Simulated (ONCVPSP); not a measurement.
PBE ONCV dataset for thallium (Tl), scalar-relativistic all-electron reference.

thallium (Tl), optimised norm-conserving Vanderbilt (ONCV), made with ONCVPSP 4.0.1 (PBE, scalar-relativistic). Core [Xe] 4f14, reference 5d10 6s2 6p1. Waves: 6s: rc 2.15 bohr, ncon 3, nbas 6, qcut 2.7 1/bohr, 2 projectors, debl 3 Ha; 6p: rc 2.75 bohr, ncon 5, nbas 9, qcut 2.7 1/bohr, 2 projectors, debl 0.8 Ha; 5d: rc 1.90 bohr, ncon 4, nbas 9, qcut 9.4 1/bohr, 2 projectors, debl 3.4 Ha. Local part: polynomial inside 1.30 bohr (lpopt 5, dvloc0 0 Ha). Core correction: Teter function, fcfact 2.75, rcfact 1.7.

All-electron outer shells of the reference configuration (PBE, scalar-relativistic, ld1.x):

| shell | level (eV) | outermost node (bohr) | outermost maximum (bohr) |
| --- | --- | --- | --- |
| 4f | -114.03 | – | 0.36 |
| 5p | -76.10 | 0.50 | 0.91 |
| 5d | -15.49 | 0.53 | 1.11 |
| 6s | -9.55 | 1.04 | 2.08 |
| 6p | -2.37 | 1.23 | 2.91 |

Calculated quality:

* Cutoffs needed: 25 Ha and 30 Ha (the cutoffs (Ha) at which the residual kinetic energy of the hardest occupied pseudo-wave falls to 1 and 0.1 mHa per electron)
* Ghost test: ghosts flagged at negative energy: s at -70.5 eV, p at -23.0 eV; GHOST(+) flagged for s at 164.8 eV; a true bound ghost makes a file unfit for plane-wave use
* Configuration tests: 2 of 4 tests not solved or not reliable
* rms error of d²Exc/dni dnj: 3.25 mHa without and 0.82 mHa with the model core

Generation and tests took about 4.9 s on one core of a shared server CPU.
